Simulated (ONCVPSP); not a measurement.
**Pseudopotentials across the periodic table**

Generated with ld1.x 7.5 (TM, RRKJ, ultrasoft, PAW), atompaw 4.2 or ONCVPSP 4.0.1. The cutoff is in Ry: for ld1.x and atompaw files where the sum of valence levels is converged to 10 mRy in a Bessel basis, for ONCV files where the hardest occupied wave has 1 mHa per electron of residual kinetic energy. The error is the largest all-electron minus pseudo excitation energy over each file’s own four to seven test configurations (ionisations up to +4, promotions, holes and added fractions of an electron), all of which were solved. The labels leave out finer settings (local radius, basis sizes, second energies), which also bear on the numbers. Spin-polarised tests are not counted. The rows are a selection from randomly drawn settings: files with unsolved tests, undetermined cutoffs or missed reference levels are left out.

| element | potential | cutoff (Ry) | largest error (meV) | bound ghosts |
| --- | --- | --- | --- | --- |
| Co | ONCV, BLYP, scalar-relativistic, rc 1.40/0.95/1.70 (spd), local smoothed, core correction yes, reference 3s2 3p6 3d7 4s2, qcut 9.6/17.8/10.3, projectors 2/2/1 | 173 | -10 | none |
| Cu | ONCV, PBE, scalar-relativistic, rc 0.95/1.20/1.10 (spd), local smoothed, core correction yes, reference 3s2 3p6 3d9 4s2, qcut 16.8/11.7/13.2, projectors 2/2/1 | 161 | +5.3 | none |
| Zn | ONCV, PBE, scalar-relativistic, rc 0.90/1.35/1.40 (spd), local smoothed, core correction yes, reference 3s2 3p6 3d10 4s1 4p1, qcut 16.9/11.7/8.8, projectors 2/2/2 | 172 | +6.4 | none |
| Sn | ONCV, PBE, scalar-relativistic, rc 1.85/2.65 (sp), local s, core correction yes, reference 5s1.5 5p2.5, qcut 3.3/2.5, projectors 0/3 | 13 | -278 | none |
| La | ONCV, LDA (Perdew-Zunger), scalar-relativistic, rc 2.50/2.85/3.55/3.50 (spdf), local smoothed, core correction no, reference 5s2 5p6 5d1 6s2, qcut 5.8/3.8/3.6/3.1, projectors 2/2/1/1 | 19 | +21 | none |
| Nd | ONCV, PBE, fully relativistic, rc 2.45/2.45/2.65 (spd), local smoothed, core correction yes, reference 5s2 5p6 5d1 6s2, qcut 5.2/5.5/3.6, projectors 2/1/2 | 17 | -32 | none |
| Hg | ONCV, PBE, scalar-relativistic, rc 1.30/1.30/1.90 (spd), local smoothed, core correction no, reference 5s2 5p6 5d10 6s1, qcut 8.4/10/8, projectors 2/2/2 | 78 | -15 | none |

(1) Fill in the row for Rn: ONCV, PBE, scalar-relativistic, rc 1.22/1.10/1.15 (spd), local smoothed, core correction yes, reference 5s2 5p6 5d10 6s2 6p6, qcut 9.2/10.3/8.4, projectors 2/2/2.

Results:

(1) cutoff 91 Ry, largest error -46 meV, bound ghosts: none.

Time and hardware: 8 timed runs behind this needed 3 to 6 s of wall time each (median 4.9 s), on one thread (processor not recorded).
